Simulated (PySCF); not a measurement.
A series of related molecules.

All values: PBE0/pcSseg-1 (PySCF) at GFN2-xTB geometries, gas phase, one conformer each.

Question: Rank by LUMO energy, lowest first.
A. `C(/C)=C(/[SiH3])c1ncccc1`
B. `CN(C)/C(=C\C)[SiH3]`
C. `C/C=C(/[SiH3])C(C)=S`
D. `C/C=C(/F)[SiH3]`

Answer: C (-2.23 eV), A (-1.34 eV), D (-0.15 eV), B (0.17 eV).

Question: Rank by the highest Hirshfeld charge on any atom, lowest value first.
A. `C/C=C(/F)[SiH3]`
B. `C/C=C(\[SiH3])c1ccccn1`
C. `[SiH3]/C(=C/C)N(C)C`

Answer: B (+0.263 e), C (+0.288 e), A (+0.314 e).

All values together:

```json
{"SMILES": "C/C=C(/[SiH3])C(C)=S", "formula": "C5H10SSi", "μ (D)": "2.47", "HOMO (eV)": "-6.17", "LUMO (eV)": "-2.23", "lowest IAO charge (e)": "-0.434 (C)", "highest IAO charge (e)": "+0.599 (Si)", "lowest Hirshfeld charge (e)": "-0.121 (C)", "highest Hirshfeld charge (e)": "+0.310 (Si)"}
{"SMILES": "C/C=C(/[SiH3])N(C)C", "formula": "C5H13NSi", "μ (D)": "0.82", "HOMO (eV)": "-5.88", "LUMO (eV)": "0.17", "lowest IAO charge (e)": "-0.431 (C)", "highest IAO charge (e)": "+0.557 (Si)", "lowest Hirshfeld charge (e)": "-0.121 (C)", "highest Hirshfeld charge (e)": "+0.288 (Si)"}
{"SMILES": "C/C=C(/F)[SiH3]", "formula": "C3H7FSi", "μ (D)": "1.88", "HOMO (eV)": "-7.19", "LUMO (eV)": "-0.15", "lowest IAO charge (e)": "-0.418 (C)", "highest IAO charge (e)": "+0.582 (Si)", "lowest Hirshfeld charge (e)": "-0.110 (C)", "highest Hirshfeld charge (e)": "+0.314 (Si)"}
{"SMILES": "C/C=C(\\[SiH3])c1ccccn1", "formula": "C8H11NSi", "μ (D)": "3.10", "HOMO (eV)": "-6.78", "LUMO (eV)": "-1.34", "lowest IAO charge (e)": "-0.425 (C)", "highest IAO charge (e)": "+0.601 (Si)", "lowest Hirshfeld charge (e)": "-0.115 (C)", "highest Hirshfeld charge (e)": "+0.263 (Si)"}
```

Conformers: `[CH3:1]/[CH:2]=[C:3](/[SiH3:4])[C:5]([CH3:6])=[S:7]` with C2–C3–C5–C6 136°; `[CH3:1]/[CH:2]=[C:3](\[SiH3:4])[c:5]1[cH:6][cH:7][cH:8][cH:9][n:10]1` with C2–C3–C5–C6 -5°.

Cost: 4 timed runs behind this (PBE0/pcSseg-1 NMR shielding; inputs of 12 to 21 atoms) took 50 s to 3.4 min of wall time each, on one thread of Intel Xeon at 2.5 GHz. The hosts were shared with other jobs, which can slow a run.
